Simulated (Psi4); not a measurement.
The Psi4 input:
```
memory 2 GB

molecule {
0 2
  C     1.32517045    0.17996425   -0.00948946
  C     0.06095864    0.44136230   -0.01602886
  H     2.25652235    0.69360547   -0.03009773
  H    -0.31124892    1.47566041   -0.05242127
  C    -1.04589578   -0.57280156    0.02299841
  H    -0.64250733   -1.58055333    0.05836424
  H    -1.67008190   -0.40821458    0.90058097
  H    -1.67408412   -0.47164793   -0.86130678
}

set basis 6-31g
set reference uks

energy('pbe0-dh')
print_variables()
```

Problem. What does this run give for the nuclear repulsion energy, total energy, SCF-reference <S^2>?

Solution. 
```json
{
  "nuclear_repulsion_energy": "64.7735 Eh",
  "total_energy": "-117.009410 Ha",
  "SCF-reference <S^2>": "0.784"
}
```

These values belong to the state on which the SCF converged, which isn't shown to be the lowest.

Problem. Roughly what does it cost on one core?

Solution. around 12 core-seconds (rough).
